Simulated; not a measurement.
Results of a calculation; reference values are marked as such.
Species: the thorium ion Th65+. Configuration: [Ar] 3d6.75 4p0.25 (fractional occupations, a model configuration). Code: a radial shooting solver on a logarithmic mesh with Libxc functionals. Model: scalar-relativistic Kohn-Sham, r2SCAN, spin-polarised, spherical densities, finite nucleus; open shells are filled with parallel spins first (spin-orbit coupling, left out, can overturn this in heavy ions); meta-GGA in the generalised Kohn-Sham scheme; Fermi nuclear charge, rms radius 5.7848 fm.

Unscreened Slater integrals over Kohn-Sham orbitals (hartree). They are taken over the spin-up orbitals. Empty in this configuration: 4s.

integral,value
"F0(4p,4p)",3.0305
"F2(4p,4p)",1.5600
"F0(4p,3d)",3.8178
"F2(4p,3d)",1.1484
"G1(4p,3d)",0.36791
"G3(4p,3d)",0.37795
"F0(4p,3p)",3.7477
"F2(4p,3p)",1.2256
"G0(4p,3p)",0.33693
"G2(4p,3p)",0.40314
"F0(4p,3s)",3.7517
"G1(4p,3s)",0.36446
"F0(4p,4s)",3.0769
"G1(4p,4s)",2.0539
"F0(3d,3d)",6.7165
"F2(3d,3d)",3.4652
"F4(3d,3d)",2.2401
"F0(3d,3p)",6.2628
"F2(3d,3p)",3.0078
"G1(3d,3p)",3.2241
"G3(3d,3p)",2.1556
"F0(3d,3s)",6.3111
"G2(3d,3s)",2.6128
"F0(3d,4s)",3.8994
"G2(3d,4s)",0.38742
"F0(3p,3p)",6.0062
"F2(3p,3p)",2.9929
"F0(3p,3s)",6.0345
"G1(3p,3s)",3.9361
"F0(3p,4s)",3.8258
"G1(3p,4s)",0.40474
"F0(3s,3s)",6.0767
"F0(3s,4s)",3.8346
"G0(3s,4s)",0.31108
"F0(4s,4s)",3.1285

Derived for the open shells (J is the average intra-shell exchange parameter used in DFT+U). 3d: Racah B = F2/49 - 5 F4/441 = 0.04532 hartree, C = 35 F4/441 = 0.1778 hartree, C/B = 3.92, F4/F2 = 0.646, J = (F2 + F4)/14 = 0.4075 hartree. 4p: J = F2/5 = 0.3120 hartree.

Timing: the run behind this took 0.19 s on one thread of Arm Neoverse N1. The host was shared with other jobs.
